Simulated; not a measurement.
The numbers below are computed, except where a source is named.
Ionisation ladder of iron, from Fe XXIII to Fe XXVI. Each ion is in the ground configuration listed by NIST, and IE = E(next ion) - E(this ion), with E = 0 for the bare nucleus. Code: a radial shooting solver on a logarithmic mesh with Libxc functionals. Model: Dirac Kohn-Sham, relativistic LDA (MacDonald-Vosko exchange, VWN5 correlation), spin-unpolarised, spherical densities, finite nucleus; Fermi nuclear charge, rms radius 3.7377 fm.

| species | configuration | E (hartree) | IE, Delta-SCF (eV) | -e(HOMO) (eV) | HOMO | <r> HOMO (bohr) | IE, NIST (eV) | kind | error (eV) |
|---|---|---|---|---|---|---|---|---|---|
| Fe XXIII | [He] 2s2 | -809.57742 | 1949.2 | 1903.7 | 2s1/2 | 0.242 | 1950 | semi-emp. | -1.2 |
| Fe XXIV | [He] 2s1 | -737.94549 | 2035.7 | 1994.2 | 2s1/2 | 0.240 | 2045.8 | theory | -10.1 |
| Fe XXV | [He] | -663.13568 | 8835.8 | 8636.7 | 1s1/2 | 0.0581 | 8828.2 | theory | +7.6 |
| Fe XXVI | 1s1 | -338.42490 | 9209.0 | 9032.4 | 1s1/2 | 0.0573 | 9277.7 | theory | -68.7 |

Reference values: NIST Atomic Spectra Database (exp. = measured, semi-emp. = semi-empirical, theory = theoretical value adopted there). Errors are taken from the NIST values before rounding. The ionisation energy per charge of the ion left behind rises most, in proportion, at Fe XXV ([He]), from 84.820 to 353.43 eV. Spin polarisation and multiplet splitting are left out, so open shells lie too high by an amount that depends on their filling.

Beside tabulated values, note that spin-unpolarised runs miss the spin-polarisation part of the exchange energy of open shells.

Cost: 4 timed runs behind this took 0.02 s of wall time each, on one thread (processor not recorded).
